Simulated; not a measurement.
Reading a saddle point

A first-order saddle point of CH₅ClFGa, singlet, PBE0-D4/def2-TZVP, with one imaginary mode of 1007i cm⁻¹:

Ga1  (-0.464, 0.242, -0.333)
F2  (0.209, 2.083, 0.065)
C3  (0.341, -1.124, 0.786)
Cl4  (-2.532, 0.398, -0.854)
H5  (0.505, 1.665, -0.996)
H6  (0.475, 0.891, -1.683)
H7  (1.418, -0.969, 0.857)
H8  (-0.095, -1.071, 1.785)
H9  (0.143, -2.114, 0.374)
(Å)

Computed with an electronic-structure code (basis: def2-TZVPP and def2-QZVPP); correlated methods freeze the cores. Filled d shells of the heavier atoms are correlated. The def2 sets are not built for correlating such inner shells, so the correlated values are less sure here. Extrapolation: Hartree–Fock as exp(−7.88 √X), correlation as X^−2.97.

(1) Which contacts change along the imaginary mode, and what lies on either side? (Judge from chemistry; the calculation decides.)

(2) Which side is lower, and how far does the saddle lie above each? (Judge from chemistry; the value comes from the calculation.)

T1 diagnostic: at most 0.013.

## Answers

(1) Computed: The step is CH₃ClFGa ([CH3][Ga]([F])[Cl]) + H₂ → CH₄ClGa ([CH3][GaH][Cl]) + HF, with the molecules in contact on both sides. Shortening one way: Ga1–H6, F2–H5; lengthening the same way: Ga1–F2, H5–H6.
| pair | one side (Å) | saddle (Å) | other side (Å) |
| --- | --- | --- | --- |
| Ga1–H6 | 2.62 | 1.77 | 1.55 |
| F2–H5 | 2.66 | 1.18 | 0.95 |
| Ga1–F2 | 1.75 | 2.00 | 2.27 |
| H5–H6 | 0.75 | 1.03 | 3.18 |

(2) The calculation gives: The side with Ga1–F2, H5–H6 short is lower by 9.66 kcal/mol; the saddle lies 27.45 kcal/mol above it and 17.79 kcal/mol above the other (CCSD(T) at an estimated basis limit (MP2 extrapolated from triple and quadruple zeta, plus CCSD(T) − MP2 in triple zeta); electronic energies).

Labels in which every atom is bracketed show which atoms are joined, not bond orders.

For scale, one of the runs: CCSD(T)/def2-TZVPP, 222 basis functions, launched by `dft run in.yaml --threads 4 --pin off --events-out ev --progress --plain --max-ram 9574MiB`. The run took 100 s on 4 CPU threads of an Arm Neoverse V2 (shared host), with 3.5 GiB of host memory at its peak.
